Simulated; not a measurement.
Reaction (substitution at a C–O bond): `CC1=CC(C)=[O+][Al-]([Cl])([Cl])[O]1` + `[OH][Sn][Cl]` → `CC1=CC(C)=[O+][Sn-]([Cl])[O]1` + `[OH][Al]([Cl])[Cl]`

Computed with an electronic-structure code on PBE0-D4/def2-TZVP structures; ΔE is electronic, products minus reactants. CCSD(T)/CBS is the MP2 limit (def2-TZVPP, def2-QZVPP) plus CCSD(T) − MP2 in def2-TZVPP, frozen cores. DFT in def2-TZVPP. B3LYP here is the variant with VWN-RPA as its local correlation; programs differ in this. HSE06 is defined as in plane-wave codes. def2 core potentials past Kr. For Sn outer-core shells are correlated without core-valence functions, which leaves a few kJ/mol of doubt a bond. Each species was taken in one conformer, which may not be the lowest.

```csv
level,ΔE (kJ/mol)
B97M-V,61.5
B3LYP-D4,57.8
ωB97M-V,57.8
r2SCAN,61.4
r2SCAN0,63.6
HSE06,62.0
BHLYP,65.2
CCSD(T)/def2-TZVPP,56.4
```

Question: What does CCSD(T)/CBS give? (An estimate is asked.)

Answer: Computed: +54.0 kJ/mol. The listed levels differ from it by 7.5, 3.8, 3.8, 7.4, 9.6, 8.0, 11.2, 2.4 kJ/mol.

Largest T1 diagnostic among the species: 0.017.

The D4 term adds −3.1 kJ/mol with B3LYP and −1.5 kJ/mol with PBE0; it sums over pairs of atoms, weighted by their polarisabilities, and B3LYP, whose exchange is more repulsive, gets the larger term. From BLYP to BHLYP (50 % exact exchange), in def2-TZVPP and without D4, ΔE moves by +7.6 kJ/mol. Leaving LDA and LC-ωPBE aside and taking each functional with its dispersion term where it has one, the values, not all of them listed here, spread over 9.6 kJ/mol, from BLYP-D4 to r2SCAN0-D4.

CCSD(T)/CBS has its own doubt, a few kJ/mol and more with outer-core shells, so smaller differences from it don't rank the levels.

Wall-clock times of runs on species here (4 to 17 atoms): PBE0-D4/def2-TZVPP single point (4 runs), 0.75 to 6 s each on 4 to 5 threads, plus one NVIDIA H100 GPU for 2 of the runs; CCSD(T)/def2-QZVPP single point, 78 s on 4 threads. They ran on various AMD EPYC and Arm Neoverse processors. The hosts and some GPUs were shared with other jobs. The program was a development build.
